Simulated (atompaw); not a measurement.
# PBE PAW (atompaw) dataset for Ce (Z = 58), scalar-relativistic all-electron reference.

atompaw 4.2.0.5 was run on this input:

```
Ce 58
GGA-PBE scalarrelativistic loggrid 2001 logderivrange -3 5 201
6 6 5 4 0 0
6 0 0
6 1 0
5 2 1
4 3 1
0 0 0
c
c
c
c
c
v
c
c
c
c
v
c
c
v
v
3
3.00 2.60 2.70 2.85
y
-0.7
n
y
-0.4
n
y
-0.5
n
y
0.85
n
custom rrkj vanderbiltortho sinc
4 1 troulliermartins
2.75
3.00
3.00
3.00
3.00
2.30
1.20
1.20
PWSCFOUT
UPFDX 0.0125d0 UPFXMIN -7.d0 UPFZMESH 58.d0
END
```

Command:

```bash
atompaw < Ce.input > Ce.log
```

Resulting log (summary file):

```
[... start of the log left out ...]
         rc =    3.0085632617919149
        irc =         1513
   rc_shape =    2.6124450572380389
    rc_vloc =    2.7017508043038609
    rc_core =    2.8510330002164754
   Vloc: Norm-conserving Troullier-Martins with l= 4;e=   1.0000E+00
   Projector type: RRKJ pseudization + Vanderbilt ortho.
   Sinc^2 compensation charge shape zeroed at   2.6124E+00

 Number of basis functions     8
 No.   n  nodes  l      Energy         Cp coeff         Occ
  1    6    5    0   -0.1011475E+01  0.2936542E+00  0.0000000E+00
  2  999    6    0   -0.7000000E+00  0.1204819E+01  0.0000000E+00
  3    6    4    1   -0.7407588E+00  0.5899382E+00  0.0000000E+00
  4  999    5    1   -0.4000000E+00  0.2845580E+01  0.0000000E+00
  5    5    2    2   -0.1091767E+01 -0.2579441E+02  0.1000000E+01
  6  999    3    2   -0.5000000E+00 -0.1216620E+00  0.0000000E+00
  7    4    0    3   -0.1336119E+01  0.2857878E+02  0.1000000E+01
  8  999    1    3    0.8500000E+00  0.6521774E+02  0.0000000E+00

 Eigenvalues of overlap operator (in the basis of projectors):
    1       -1.72468491E-01
    2       -1.35646942E-02
    3        8.19797400E-03
    4        2.39913406E+00
    5        4.46576239E+00
    6        3.35765941E+01
    7        3.44463514E+01
    8        8.20755505E+04

The overlap operator has at least one negative eigenvalue!
It might be not positive definite...
Program is stopping.
This probably means that your projectors are too similar
or that your PAW basis is incomplete.
Advice: try to change your input parameters (f.i. : reference energies).
```

The run stopped because the overlap operator built from these waves and projectors is not positive definite.

The run took about 13 s on one core of a shared server CPU.
